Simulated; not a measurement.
The numbers below are computed, except where a source is named.
Ac24+, 65 electrons, occupied as [Kr] 4d10 4f14 5s2 5p3.

Code: a radial shooting solver on a logarithmic mesh with Libxc functionals. Model: scalar-relativistic Kohn-Sham, LB94 model potential, spin-polarised, spherical densities, finite nucleus; open shells are filled with parallel spins first (spin-orbit coupling, left out, can overturn this in heavy ions); Fermi nuclear charge, rms radius 5.6697 fm.

Energy parts (eV):
part                   energy
kinetic             806059.71
electron-nucleus  -1707661.61
Hartree             220174.56
(The LB94 potential has no energy functional, so no total or exchange-correlation energy is given.)

Orbitals (lengths in bohr, moments of r in powers of bohr; r(max) is where P^2 peaks):
orbital,occ.,eigenvalue (eV),r(max),<r^2>
1s up,1,-107942.2,0.008610,0.0002865
1s down,1,-107942.1,0.008610,0.0002865
2s up,1,-20450.08,0.05074,0.004294
2s down,1,-20449.53,0.05074,0.004295
2p up,3,-17287.92,0.04297,0.003774
2p down,3,-17287.14,0.04298,0.003774
3s up,1,-5553.684,0.1433,0.02747
3s down,1,-5553.069,0.1434,0.02747
3p up,3,-4667.280,0.1452,0.02907
3p down,3,-4666.684,0.1452,0.02907
3d up,5,-3857.292,0.1185,0.02412
3d down,5,-3856.806,0.1185,0.02412
4s up,1,-1814.263,0.3195,0.1274
4s down,1,-1813.640,0.3195,0.1276
4p up,3,-1523.348,0.3397,0.1469
4p down,3,-1523.048,0.3398,0.1472
4d up,5,-1216.462,0.3426,0.1593
4d down,5,-1216.459,0.3429,0.1597
4f up,7,-886.8230,0.2977,0.1571
4f down,7,-886.8740,0.2978,0.1576
5s up,1,-806.6789,0.6496,0.4940
5s down,1,-807.1495,0.6481,0.4903
5p up,3,-705.4362,0.7074,0.5849
5p down,0,-704.9255,0.7049,0.5798

The highest occupied level is 5p up at -705.44 eV. The electron density at the nucleus is 5.317e+06 e/bohr^3 (large components only).

Time and hardware: the run behind this needed 0.26 s of wall time on one thread (processor not recorded).
